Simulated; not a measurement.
The gradient vanishes at this geometry of TiCl3(OH) (point group Cs).

```xyz
6

Ti     0.3247     0.1805    -0.1178
Cl     2.0302     1.4176    -0.8213
Cl     0.8238    -1.3806     1.6105
Cl     0.3335    -2.0923    -0.8303
O     -1.2882     0.8832     0.0013
H     -2.2240     0.9914     0.1577
```
Charge 0, spin multiplicity 3.

**Question.** A frequency calculation with PBE0/def2-TZVP, unrestricted follows. What does it show?

**Answer.** Minimum. Modes (cm⁻¹): 64, 91, 108, 131, 186, 232, 279, 294, 338, 458, 812, 3972. At this point <S²> = 2.01. The multiplicity was held at 3; other spin states were not compared, and one may lie lower.
